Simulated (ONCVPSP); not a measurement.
**Varying the ONCV potential for Ac (Z = 89)**

Base potential:

- Element: Ac
- Generator: ONCVPSP 4.0.1
- Type: optimised norm-conserving Vanderbilt (ONCV)
- Functional: PBE
- Relativity: scalar-relativistic
- Frozen core: [Xe] 4f14 5d10
- Valence charge: 11
- Reference configuration: 6s2 6p6 6d1 7s1 (charge +1)
- Partial waves: 6s+7s: rc 2.65 bohr, ncon 4, nbas 7, qcut 3.4 1/bohr, 2 projectors; 6p: rc 3.35 bohr, ncon 4, nbas 7, qcut 4.7 1/bohr, 2 projectors, debl 0.5 Ha; 6d: rc 2.85 bohr, ncon 4, nbas 7, qcut 3.2 1/bohr, 2 projectors, debl 3.6 Ha; f scattering state at 0.04 Ha: rc 3.30 bohr, ncon 4, nbas 8, qcut 3.2 1/bohr, 2 projectors, debl 1 Ha
- Local potential: polynomial inside 1.65 bohr (lpopt 4, dvloc0 4 Ha)
- Core correction: none

In the p channel the program set the typed energies aside and used -0.951, 0.050 Ha. In the f channel the program set the typed energies aside and used -0.206, 0.794 Ha.

Cutoffs, loose and tight: the cutoffs (Ha) at which the residual kinetic energy of the hardest occupied pseudo-wave falls to 1 and 0.1 mHa per electron. They do not see the model core or the augmentation charge, which bear on the density cutoff. Test errors are all-electron minus pseudo excitation energies from the reference, over the configurations 6s2 6p6 6d1 7s2; 6s2 6p6 6d1 7s0; 6s2 6p6 6d0 7s0; 6s2 6p6 6d2 7s0. A dash means not determined; rows that change the core or the reference have their own tests.

1 further variants are left out, since the program set their typed debl aside.

For the base: The cutoffs count occupied waves only; projector 2 of the f channel, the hardest unoccupied one, needs 31 Ha at the loose tolerance.

A true bound ghost makes a file unfit for plane-wave use even where its test errors are small: the radial tests pick states by their node count and pass the ghost by.

```tsv
change	outcome	cutoff, loose	cutoff, tight	bound ghosts	GHOST(+) flags above zero	largest test error (meV)
base	generated, projector energies reset by the program	5.6 Ha	18 Ha	none	none	+13
all radii scaled by about 1.34 (s 3.56, p 4.48, d 3.82, f 4.42 bohr); local potential polynomial inside 2.22 bohr (lpopt 4, dvloc0 4 Ha)	generated, projector energies reset by the program	4.1 Ha	5.0 Ha	none	none	-14
local potential polynomial inside 2.55 bohr (lpopt 2, dvloc0 6 Ha)	generated, projector energies reset by the program	5.6 Ha	18 Ha	none	none	+13
p: qcut 4	generated, projector energies reset by the program	5.6 Ha	18 Ha	none	none	+13
local potential polynomial inside 1.65 bohr (lpopt 4, dvloc0 3.5 Ha)	generated, projector energies reset by the program	5.6 Ha	18 Ha	none	none	+13
d: ncon 5, nbas 8	generated, projector energies reset by the program	5.6 Ha	18 Ha	none	none	+14
core correction Teter function, fcfact 5.75, rcfact 1.15	generated, projector energies reset by the program	5.6 Ha	18 Ha	none	none	-13
s: qcut 4.7; p: qcut 6.5; d: qcut 4.4; f: qcut 4.4	generated, projector energies reset by the program	7.5 Ha	9.3 Ha	p	s	+13
d: nproj 1	generated, projector energies reset by the program	5.6 Ha	18 Ha	none	none	+13
```

Question: What comes out with this change to the base: reference 6s2 6p6 6d1 7s2?

Answer: outcome: generated, projector energies reset by the program; cutoff, loose: 5.3 Ha; cutoff, tight: 15 Ha; bound ghosts: none; GHOST(+) flags above zero: none; largest test error (meV): -7.8 over the solved tests; 1 of 4 tests not solved or not reliable.

Time and hardware: 10 timed runs behind this took 7.6 to 10 s of wall time each (median 8.5 s), on one thread (processor not recorded).
